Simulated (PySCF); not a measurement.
**[Fe(NCS)4]-: what the settings change**

[Fe(NCS)4]- holds Fe(III), d5, at total charge -1. The structure is a PBE0-D3(BJ)/def2-SVP geometry optimised for multiplicity 6; coordination tetrahedral, point group C3v, metal–donor distances 1.91 Å.

```
13

Fe    0.000    0.000    0.000
N     1.104    1.106    1.106
C     1.777    1.799    1.799
S     2.681    2.730    2.730
N     1.105   -1.105   -1.105
C     1.792   -1.792   -1.792
S     2.713   -2.713   -2.713
N    -1.106   -1.104    1.106
C    -1.799   -1.777    1.799
S    -2.730   -2.681    2.730
N    -1.106    1.106   -1.104
C    -1.799    1.799   -1.777
S    -2.730    2.730   -2.681
```

Method (PySCF 2.14, density fitting): CASSCF(5,5) with orbitals averaged over all microstates of the shell, strongly contracted NEVPT2 on the averaged canonical orbitals; basis x2c-TZVPall on the metal, x2c-SVPall elsewhere; spin-free X2C; IEF-PCM dichloromethane; spin-orbit coupling by state interaction with the mean-field operator over all roots.

Base run: NEVPT2 ground state 6A1, next 4A2 (from 4T1) at 23668, then 4E (from 4T1) at 23696 cm⁻¹, 10Dq(CASSCF) 6211, B(CASSCF) 1100, ζ 422 cm⁻¹, g 2.002 2.002 2.002, μeff(300 K) 5.92 μB.

What happens with orbitals averaged over the highest spin alone?

NEVPT2 ground state 6A1, next 4A2 (from 4T1) at 25205, then 4E (from 4T1) at 25227 cm⁻¹, 10Dq(CASSCF) 6182, B(CASSCF) 1185, ζ 446 cm⁻¹, g 2.002 2.002 2.002, μeff(300 K) 5.92 μB.

NEVPT2 on the d shell alone tends to put d–d bands too high for such charged or covalently bound ions.

Run times: of two timed runs behind this (inputs of 13 atoms), the shorter needed 54 s of wall time and the longer 59 s, on one thread of Arm Neoverse V2. The hosts were shared with other jobs.
